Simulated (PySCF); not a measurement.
Species: C5H16Si2.
Geometry (PBE0-D3(BJ)/def2-SVP, Å), atoms numbered from 1 in this order:
```xyz
23
C5H16Si2 angstrom
C      2.861    0.668    0.523
C      1.825    0.314   -0.531
C      0.484   -0.089    0.067
C     -0.630   -0.370   -0.946
Si    -0.175   -1.735   -2.190
C     -1.959   -0.734   -0.262
Si    -2.665    0.568    0.919
H      3.821    0.956    0.068
H      3.053   -0.183    1.195
H      2.523    1.510    1.149
H      1.676    1.171   -1.211
H      2.214   -0.503   -1.164
H      0.622   -0.979    0.709
H      0.154    0.715    0.753
H     -0.788    0.546   -1.546
H     -1.389   -2.097   -2.987
H      0.289   -2.953   -1.451
H      0.898   -1.324   -3.148
H     -2.742   -0.922   -1.017
H     -1.860   -1.681    0.302
H     -4.095    0.247    1.217
H     -1.930    0.631    2.220
H     -2.600    1.922    0.280
```

Level: PBE0/pcSseg-1 in PySCF, non-relativistic, on one gas-phase PBE0-D3(BJ)/def2-SVP geometry that isn't relaxed in the solvent. The solvent is an IEF-PCM continuum (cavity from Bondi-type radii × 1.2). Specific hydrogen bonds and non-electrostatic terms are outside this model.

Gas phase at PBE0/pcSseg-1: HOMO -7.81 eV, LUMO 0.70 eV, dipole 0.41 D.

Question: What does the continuum do to the energy, the frontier levels and the dipole at PBE0/pcSseg-1 in acetonitrile and dimethylsulfoxide?

Answer: 
```csv
solvent,ε,E(solvent) − E(gas) (kcal/mol),polarisation term (kcal/mol),distortion of the solute (kcal/mol),HOMO (eV),LUMO (eV),dipole (D)
acetonitrile,35.69,-1.04,-1.14,0.10,-7.63,0.88,0.40
dimethylsulfoxide,46.83,-1.05,-1.16,0.11,-7.62,0.88,0.40
```

The first energy column is the sum of the next two and covers electrostatics alone. From acetonitrile to dimethylsulfoxide the lowering changes by a factor 1.01, Onsager's factor (ε − 1)/(2ε + 1) by 1.01 and ε itself by 1.3.

Question: Which Mulliken charges (PBE0/pcSseg-1) respond most in acetonitrile (means over atoms taken as equivalent)?

Answer: 
```tsv
atoms	environment	gas (e)	solvent (e)	change
Si7	SiH3 silicon	+0.459	+0.475	+0.016
C1	methyl carbon	-0.268	-0.281	-0.013
Si5	SiH3 silicon	+0.473	+0.486	+0.013
H21/H22/H23	Si–H hydrogen	-0.079	-0.089	-0.010
H20	methylene hydrogen	+0.153	+0.163	+0.010
H16/H17/H18	Si–H hydrogen	-0.078	-0.087	-0.009
H15	methine hydrogen	+0.150	+0.159	+0.009
H19	methylene hydrogen	+0.158	+0.166	+0.008
```

The run took 2.0 min on an Intel Xeon at 2.50 GHz with one thread, shared host with 64 logical CPUs at a one-minute load of 60, and the process peaked at 1.3 GiB of memory. This is the whole shielding run at PBE0/pcSseg-1 in dimethylsulfoxide, SCF included.
